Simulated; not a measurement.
Results of a calculation; reference values are marked as such.
All-electron atom: Am91+ in [He] 2s2 (the NIST ground configuration).

Level of theory: scalar-relativistic Kohn-Sham, LB94 model potential, spin-polarised, spherical densities, finite nucleus; Fermi nuclear charge, rms radius 5.9048 fm (a radial shooting solver on a logarithmic mesh with Libxc functionals).

Energy parts (hartree):
part                   energy
kinetic            17635.2898
electron-nucleus  -30817.8534
Hartree              281.6496
(The LB94 potential has no energy functional, so no total or exchange-correlation energy is given.)

Orbitals (lengths in bohr, moments of r in powers of bohr; r(90%) holds 90 % of the orbital's charge):
[
 {"orbital": "1s", "occ.": "2", "eigenvalue (hartree)": "-5104.655", "r(90%)": "0.0241"},
 {"orbital": "2s", "occ.": "2", "eigenvalue (hartree)": "-1292.719", "r(90%)": "0.0822"},
 {"orbital": "2p", "occ.": "0", "eigenvalue (hartree)": "-1142.496", "r(90%)": "0.0796"},
 {"orbital": "3s", "occ.": "0", "eigenvalue (hartree)": "-548.7199", "r(90%)": "0.182"}
]

The highest occupied level is 2s at -35177 eV. For comparison, the ionisation energy in NIST's Atomic Spectra Database is 35100 eV (theoretical). In exact Kohn-Sham theory the highest level is minus the ionisation energy; the functional's error, spin-orbit coupling or QED terms that a run lacks, the filling of open shells and the uncertainty of a tabulated value can all part the two.

Beside tabulated values, note that scalar-relativistic runs lack spin-orbit coupling.

The run behind this needed 0.09 s of wall time on one thread (processor not recorded).
